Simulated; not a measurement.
The thorium ion Th4+, 86 electrons, occupied as [Rn].

Method: scalar-relativistic Kohn-Sham, Slater X-alpha with alpha = 0.972, spin-polarised, spherical densities, finite nucleus; Fermi nuclear charge, rms radius 5.7848 fm; computed with a radial shooting solver on a logarithmic mesh with Libxc functionals.

Energy parts (hartree):
total: -26607.4039
kinetic: 30977.4857
electron-nucleus: -66813.5505
Hartree: 9859.6538
exchange: -630.9929

Orbitals (lengths in bohr, moments of r in powers of bohr):
orbital  occ.  eigenvalue (hartree)   <1/r>      <r^2>
1s          2             -4054.500   118.0  0.0002780
2s          2             -755.7907   27.85   0.004156
2p          6             -634.0869   23.55   0.003668
3s          2             -191.3281   10.30    0.02655
3p          6             -157.2644   9.084    0.02819
3d         10             -126.6100   8.454    0.02340
4s          2             -49.55036   4.496     0.1229
4p          6             -38.36011   3.982     0.1423
4d         10             -26.71733   3.602     0.1553
4f         14             -14.23115   3.261     0.1562
5s          2             -12.12607   2.019     0.5323
5p          6              -8.67315   1.750     0.6727
5d         10              -4.93225   1.452     0.9373
6s          2              -3.09460  0.8894      2.441
6p          6              -2.19357  0.7386      3.415

The highest occupied level is 6p at -59.690 eV. The electron density at the nucleus is 5.734e+06 e/bohr^3 (large components only).

The calculation behind this needed 0.31 s of wall time on one thread (processor not recorded).
